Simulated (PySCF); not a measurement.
# Correlation energy of U(57+) (uranium, charge +57)

Starting occupation: [Ar] 3d10 4s2 4p5, 4p1/2 with m_j = -1/2, +1/2, 4p3/2 with m_j = -1/2, +1/2, +3/2. Computed with PySCF 2.14 in an uncontracted even-tempered set (16 s from 9.6 bohr⁻², ratio 2.8; 14 p from 12 bohr⁻², ratio 2.8; 8 d from 22 bohr⁻², ratio 2.8; 4 f from 55 bohr⁻², ratio 3), with X2C-1e with screened-nucleus spin-orbit coupling, Gaussian nucleus. Frozen: [Ne]; 25 electrons correlated; the 78 highest virtual spinors left out.

MP2 pair energies summed by pair of shells (mhartree):

| pair | energy | share (%) |
| --- | --- | --- |
| 3d3/2-3d5/2 | -184.02 | 17.1 |
| 3d5/2-3d5/2 | -130.89 | 12.2 |
| 4p1/2-4p3/2 | -65.25 | 6.1 |
| 3d3/2-3d3/2 | -56.72 | 5.3 |
| 3d5/2-3p3/2 | -55.89 | 5.2 |
| 3d5/2-4p3/2 | -53.72 | 5.0 |
| 4p3/2-4p3/2 | -49.84 | 4.6 |
| 3d5/2-4p1/2 | -45.35 | 4.2 |
| 3d3/2-3p3/2 | -38.39 | 3.6 |
| 3d3/2-4p3/2 | -34.51 | 3.2 |
| 4p3/2-4s1/2 | -29.27 | 2.7 |
| 3d3/2-4p1/2 | -28.69 | 2.7 |
| 3d5/2-4s1/2 | -26.23 | 2.4 |
| 3d5/2-3p1/2 | -23.66 | 2.2 |
| 4p1/2-4p1/2 | -22.32 | 2.1 |
| 3d5/2-3s1/2 | -21.34 | 2.0 |
| 3p3/2-3p3/2 | -21.31 | 2.0 |
| 3p1/2-3p3/2 | -20.07 | 1.9 |
| 3d3/2-4s1/2 | -16.56 | 1.5 |
| 3p3/2-4p3/2 | -16.49 | 1.5 |
| 3d3/2-3p1/2 | -15.83 | 1.5 |
| 4p1/2-4s1/2 | -15.15 | 1.4 |
| 3p3/2-4p1/2 | -15.13 | 1.4 |
| 3d3/2-3s1/2 | -14.68 | 1.4 |
| 3p3/2-4s1/2 | -13.31 | 1.2 |
| 3p3/2-3s1/2 | -10.86 | 1.0 |
| 4s1/2-4s1/2 | -9.15 | 0.9 |
| 3p1/2-4p3/2 | -6.21 | 0.6 |
| 3p1/2-3s1/2 | -5.91 | 0.5 |
| 3p1/2-3p1/2 | -5.36 | 0.5 |

Total MP2 correlation energy: -1076.3 mhartree.

At this charge the one-electron X2C treatment keeps the bare 1/r₁₂, with no two-electron picture change or Breit term. The effect here is smaller than on the frozen 1s shell.
